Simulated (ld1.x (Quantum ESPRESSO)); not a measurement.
## Pseudopotential generation for bromine (Br): TM, LDA (PZ), scalar-relativistic.

ld1.x (Quantum ESPRESSO) 7.5 was run on this input:

```
&input
   title='Br', zed=35., rel=1, dft='PZ', iswitch=3,
   config='[Ar] 3d10 4s2 4p3',
   nld=3, rlderiv=1.65, eminld=-9.0, emaxld=5.0, deld=0.04
 /
 &inputp
   pseudotype=2, tm=.true., lloc=0,
   nlcc=.false.,
   file_pseudopw='Br.UPF', file_wfcaegen='ae.wfc', file_wfcncgen='nc.wfc', file_beta='beta', file_chi='chi'
 /
3
4P  2  1   3.00   0.00  1.50  1.50  0.0
3D  3  2  10.00   0.00  1.05  1.05  0.0
4S  1  0   2.00   0.00  1.05  1.05  0.0
 &test
   configts(1)='3d10 4s2 4p3'
 /
```

Command:

```bash
ld1.x < Br.in > Br.out
```

Resulting log (shortened: banner, matrices, multipoles, cross overlaps and the repeated all-electron block are left out):

```
[... start of the log left out ...]

     normalization and overlap integrals

     s(1S/1S) =  1.000000  <r> =   0.0428  <r2> =    0.0025  r(max) =   0.0279
     s(2S/2S) =  1.000000  <r> =   0.1898  <r2> =    0.0425  r(max) =   0.1604
     s(2P/2P) =  1.000000  <r> =   0.1656  <r2> =    0.0336  r(max) =   0.1280
     s(3S/3S) =  1.000000  <r> =   0.5524  <r2> =    0.3512  r(max) =   0.4817
     s(3P/3P) =  1.000000  <r> =   0.5646  <r2> =    0.3736  r(max) =   0.4817
     s(3D/3D) =  1.000000  <r> =   0.5892  <r2> =    0.4303  r(max) =   0.4305
     s(4S/4S) =  1.000000  <r> =   1.5868  <r2> =    2.8611  r(max) =   1.3766
     s(4P/4P) =  1.000000  <r> =   1.8490  <r2> =    3.9190  r(max) =   1.5796

     ------------------------ End of All-electron run ------------------------

     --------------------- Generating NC pseudopotential ---------------------

      Generating local pot.: lloc=0, matching radius rcloc =   1.0500

      Wfc   4P  rcut= 1.484  Using Troullier-Martins method

      Wfc   3D  rcut= 1.046  Using Troullier-Martins method

     ------------------- End of pseudopotential generation -------------------

     Computing logarithmic derivative in   1.65024

       Warning: n=3, l=2 expected 0 nodes, found 1
       Setting wfc to zero for this iteration
       (This warning will only be printed once per wavefunction)

 %%%%%%%%%%%%%%%%%%%%%%%%%%%%%%%%%%%%%%%%%%%%%%%%%%%%%%%%%%%%%%%%%%%%%%%%%%%%%%
     Error in routine run_pseudo (1):
     Errors in PS-KS equation
 %%%%%%%%%%%%%%%%%%%%%%%%%%%%%%%%%%%%%%%%%%%%%%%%%%%%%%%%%%%%%%%%%%%%%%%%%%%%%%

     stopping ...
```

The run stopped because the pseudo-atom solver did not find the valence states with the expected number of nodes, which is the usual sign of a ghost state.

The run took about 0.42 s on one core of a shared server CPU.
